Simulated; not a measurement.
The gradient vanishes at this geometry of [AuH2]− (point group D∞h).

```xyz
3

Au     0.0000     0.0000     0.0000
H      0.0000     0.0000     1.6518
H      0.0000     0.0000    -1.6518
```
Charge -1, spin multiplicity 1.

### Question
A frequency calculation with CCSD(T)/def2-TZVPD with def2 ECPs, restricted, no frozen orbitals as run follows. What does it show?

### Answer
Minimum. Vibrational wavenumbers (cm⁻¹): 753, 753, 1684, 2011. Frozen orbitals beyond the core potentials: 0. Spin–orbit coupling is left out, which matters for heavy atoms.
